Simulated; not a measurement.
Values are calculated unless marked as measured or tabulated.
Hf II, 71 electrons, occupied as [Kr] 4d10 4f14 5s2 5p5.5 5d1 6s2 5f0.5 (fractional occupations, a model configuration).

Code: a radial shooting solver on a logarithmic mesh with Libxc functionals. Model: Dirac Kohn-Sham, PBE, spin-unpolarised, spherical densities, point nucleus; open shells fill j = l - 1/2 first.

Energy parts (eV):
part                       energy
total                  -410801.23
kinetic                 459634.30
electron-nucleus      -1022194.25
Hartree                 160172.28
exchange-correlation     -8413.56

Orbitals (lengths in bohr, moments of r in powers of bohr; r(90%) holds 90 % of the orbital's charge):
orbital  occ.  eigenvalue (eV)  r(90%)      <r>  small-component weight
1s1/2       2        -65216.14  0.0345  0.01898                7.34e-02
2s1/2       2        -11158.05   0.125  0.07976                1.65e-02
2p1/2       2        -10656.41   0.110  0.06612                1.66e-02
2p3/2       4        -9464.436   0.120  0.07385                1.51e-02
3s1/2       2        -2553.475   0.306   0.2081                5.41e-03
3p1/2       2        -2331.316   0.298   0.1981                5.35e-03
3p3/2       4        -2075.861   0.318   0.2124                4.92e-03
3d3/2       4        -1700.315   0.290   0.1863                4.80e-03
3d5/2       6        -1644.606   0.296   0.1908                4.68e-03
4s1/2       2        -526.1197   0.673   0.4682                1.76e-03
4p1/2       2        -435.1369   0.691   0.4746                1.68e-03
4p3/2       4        -376.7075   0.739   0.5075                1.51e-03
4d3/2       4        -227.3118   0.794   0.5286                1.32e-03
4d5/2       6        -216.6152   0.812   0.5401                1.27e-03
4f5/2       6         -32.3702    1.13   0.6660                8.47e-04
4f7/2       8         -30.6192    1.15   0.6779                8.27e-04
5s1/2       2         -81.2373    1.62    1.129                3.76e-04
5p1/2       2         -55.2356    1.83    1.251                3.05e-04
5p3/2     3.5         -47.2129    1.98    1.353                2.63e-04
5d3/2       1         -14.7451    3.10    1.995                1.20e-04
5d5/2       0         -14.0930    3.20    2.055                1.14e-04
5f5/2     0.5          -2.0719    13.9    9.449                3.69e-06
5f7/2       0          -2.0709    13.9    9.458                3.71e-06
6s1/2       2         -14.3735    4.28    2.966                5.89e-05

The highest occupied level is 5f5/2 at -2.072 eV. The configuration is held as typed, so some empty levels lie below it. The density falls to 0.001 e/bohr^3 at r = 4.48 bohr.

Run on one thread of a shared host, so times are rough (Arm Neoverse N1): 0.29 s of CPU time, 0.29 s wall, 16 iterations on 2648 mesh points.
